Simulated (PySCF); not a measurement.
BeBrHO. Atoms are numbered in the order given.

```xyz
4

Be    -0.0144    -1.1597     0.0000
Br     0.0040     0.8114     0.0000
O     -0.0839    -2.5651     0.0000
H      0.5875    -3.2388     0.0000
```

Geometry optimised at PBE0-D3(BJ)/def2-TZVP. The values are those of a single conformer.

Calculation: PySCF with PBE/def2-TZVPD.

Mulliken values depend strongly on the basis, most of all with diffuse functions as here. ESP charges are fitted to the potential on shells at 1.4 to 2.0 van der Waals radii. Atomic charges (e):

```json
[
 {"atom": "Be1", "IAO": "1.55", "ESP fit": "0.51", "Mulliken": "-0.15", "meta-Löwdin": "1.38"},
 {"atom": "Br2", "IAO": "-0.71", "ESP fit": "-0.25", "Mulliken": "-0.10", "meta-Löwdin": "-0.63"},
 {"atom": "O3", "IAO": "-1.22", "ESP fit": "-0.63", "Mulliken": "-0.06", "meta-Löwdin": "-1.10"},
 {"atom": "H4", "IAO": "0.38", "ESP fit": "0.36", "Mulliken": "0.31", "meta-Löwdin": "0.36"}
]
```
